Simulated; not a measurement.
Coupled-cluster diagnostics for Si2Au2.

Geometry of the singlet (r2SCAN-D4/def2-SVP):

```xyz
4

Au   -0.1226    1.1796   -1.4342
Au    1.9477   -1.4956    0.8525
Si    0.0493   -0.3488    0.4173
Si   -1.8745    0.6649    0.1644
```

In the def2 sets Au takes a core potential; there is no spin–orbit coupling. Correlated methods freeze 10 core orbitals; core or outer-core shells of Au are correlated, in sets that lack core-valence functions. Another isomer (singlet) lies 0.49 eV lower at PBE0-D4/def2-TZVP; other spin states weren't run for this one.

Estimate the CCSD(T) correlation energy, the shares of MP2 and (T), T1 and the reference's ⟨S²⟩ for: charge 0, singlet, own geometry in def2-TZVP; and the rough time on 4 threads of Arm Neoverse N1 on a shared host.


| state | basis | correlation (eV) | MP2 share (%) | (T) share (%) | T1 | ⟨S²⟩ (pure) | wall time | remarks |
| --- | --- | --- | --- | --- | --- | --- | --- | --- |
| charge 0, singlet, own geometry | def2-TZVP | -29.686 | 102.7 | 4.6 | 0.030 | 0.00 (0.00) | 98 s | restricted SCF unstable |
Customary marks for T1 are 0.02 (closed shells), 0.045 (open shells) and about 0.05 (3d metals). T1 exceeds 0.02 in 1 of 1 rows and 0.045 in 0; the higher it lies, the less the single-reference result can be trusted.
